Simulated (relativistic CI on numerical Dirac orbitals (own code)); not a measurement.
Radial Dirac CI calculation of Os XXVII.

Command:

```sh
python run_levels.py task.json out
```

Input:

```
atom Os  Z=76  charge=26  electrons=50
nucleus A=192  rms_radius_fm=5.9539
hamiltonian dirac-coulomb  breit=on  qed=on  c_scale=10
orbitals kli  potential=per-configuration
slater_scale 1
correlation none
mixing on
grid step=0.0125 r_max=5.5
scf mixing=0.4 start=green max_iterations=150 tolerance=2e-08 node_fill=0.5
configurations
  [Kr] 4d10 4f4
end
```

Output:

```
SCF 1: [Kr] 4d10 4f4
 iter      energy (Ha)   residual   last orbital (Ha)
    1    -15784.626808   6.55e+00    -63.32948
    2    -15943.936318   3.37e+00    -45.50526
    3    -15993.332454   3.01e-01    -31.03807
    4    -15994.441670   1.88e-01    -31.92356
    5    -15994.386930   1.57e-02    -31.14408
    6    -15994.372119   6.98e-04    -31.08479
    7    -15994.372853   4.21e-04    -31.07982
    8    -15994.373330   5.73e-06    -31.08162
    9    -15994.373343   5.74e-06    -31.08165
   10    -15994.373337   2.03e-08    -31.08163
   11    -15994.373337   3.26e-09    -31.08163
orbital energies (Ha): 3d5/2 -103.5065  4s -48.3492  4p1/2 -45.0108  4p3/2 -44.9848  4d3/2 -38.9263  4d5/2 -38.9200  4f5/2 -31.0833  4f7/2 -31.0816
configuration averages (Ha): Dirac-Coulomb, Breit, QED
  4f4                         -15994.373337    0.171511    5.904795
levels: no., configuration, term, J, E (cm-1), weight
   1 4f4                    5I   4                0.0  1.00
   2 4f4                    5I   5              124.8  1.00
   3 4f4                    5I   6              273.8  1.00
   4 4f4                    5I   7              446.6  1.00
   5 4f4                    5I   8              642.8  1.00
   6 4f4                    5F   1            33838.3  1.00
   7 4f4                    5F   2            33888.1  1.00
   8 4f4                    5F   3            33962.8  1.00
   9 4f4                    5S   2            34040.3  1.00
  10 4f4                    5F   4            34062.5  1.00
  11 4f4                    5F   5            34187.2  1.00
  12 4f4                    3K   6            42057.1  1.00
  13 4f4                    3K   7            42229.3  1.00
  14 4f4                    3K   8            42425.0  1.00
lowest total energy -15988.745759 Ha
end: converged
```

Against the reference input this run has: nuclear radius 5.9539 fm, speed of light × 10, node fill of the KLI weights 0.5. The reference run ends at -16936.200474 Ha with Breit and QED terms. With a changed speed of light or nuclear radius the levels are not those of the real ion, and the QED model is not rescaled.
